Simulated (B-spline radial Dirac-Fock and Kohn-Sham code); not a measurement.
# The free darmstadtium atom: differential elastic cross section for electrons at 50 keV

Method: relativistic (Dirac) partial waves in the static field of the Dirac-Fock atom with Furness-McCarthy exchange, without polarisation or absorption potentials. Computed with a radial atomic solver.

Input file task.json (cfg lists n, l and occupation; rrms is the nuclear radius in fm):

```json
{"items": [{
  "Z": 110,
  "q": 0,
  "cfg": [[1, 0, 2], [2, 0, 2], [2, 1, 6], [3, 0, 2], [3, 1, 6], [3, 2, 10], [4, 0, 2], [4, 1, 6], [4, 2, 10], [4, 3, 14], [5, 0, 2], [5, 1, 6], [5, 2, 10], [5, 3, 14], [6, 0, 2], [6, 1, 6], [6, 2, 9], [7, 0, 1]],
  "A": 282,
  "rrms": 6.0522,
  "do": "elastic",
  "energies": [[50000, 0]],
  "theta": [0, 1, 2, 3, 5, 7, 10, 15, 20, 25, 30, 40, 50, 60, 70, 80, 90, 100, 110, 120, 130, 140, 150, 160, 170, 180]
}]}
```

Launch: `python xray2_run.py task.json out`

| θ (°) | dσ/dΩ (a₀²/sr) | Sherman function |
| --- | --- | --- |
| 0 | 564 | 0.000 |
| 1 | 284 | 0.000 |
| 2 | 89.4 | 0.000 |
| 3 | 33.0 | 0.000 |
| 5 | 7.53 | 0.000 |
| 7 | 2.68 | 0.001 |
| 10 | 0.903 | 0.002 |
| 15 | 0.251 | 0.001 |
| 20 | 0.104 | -0.007 |
| 25 | 0.0527 | -0.019 |
| 30 | 0.0295 | -0.027 |
| 40 | 0.0112 | -0.001 |
| 50 | 0.00507 | 0.102 |
| 60 | 0.00268 | 0.238 |
| 70 | 0.00166 | 0.289 |
| 80 | 0.00119 | 0.161 |
| 90 | 0.000972 | -0.111 |
| 100 | 0.000892 | -0.397 |
| 110 | 0.000887 | -0.586 |
| 120 | 0.000924 | -0.653 |
| 130 | 0.000983 | -0.623 |
| 140 | 0.00105 | -0.533 |
| 150 | 0.00111 | -0.413 |
| 160 | 0.00116 | -0.279 |
| 170 | 0.00119 | -0.140 |
| 180 | 0.00120 | 0.000 |

The total elastic cross section is 1.64 a₀², the first transport cross section 0.0248 a₀² and the second, weighted with (3/2) sin²θ, 0.0458 a₀². The mean deflection is ⟨1 − cos θ⟩ = 0.0151, and 0.37 % of the collisions scatter beyond 90°.

On this grid of angles the cross section has a minimum near 110°.
